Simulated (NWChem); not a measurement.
System: C₄H₆O; SMILES C1=C(CO1)C

```xyz
11

C      0.0011    -1.9666     0.0032
C     -0.0442    -0.4804     0.0221
C     -0.9495     0.4952     0.1877
O     -0.1171     1.6043     0.0503
C      0.9745     0.6323    -0.1478
H      0.6672    -2.3679     0.7797
H      0.3630    -2.3550    -0.9590
H     -0.9963    -2.3861     0.1746
H     -2.0114     0.6196     0.3743
H      1.4220     0.7617    -1.1387
H      1.7321     0.7486     0.6342
```
Atoms are numbered in this order, from 1.

Computed with NWChem. Pople sets run with spherical d functions. All runs use the structure optimised with B3LYP/6-31G* (spherical d). Level: B3LYP/6-31G* with SMD (1 M gas to 1 M solution), gas-phase geometry.

What does the run give for solvent water? Quantities: solvation free energy (kcal/mol); cavity-dispersion-structure term (kcal/mol); dipole in solution (D).


```yaml
solvation free energy (kcal/mol): -2.2
cavity-dispersion-structure term (kcal/mol): 3.0
dipole in solution (D): 2.40
```
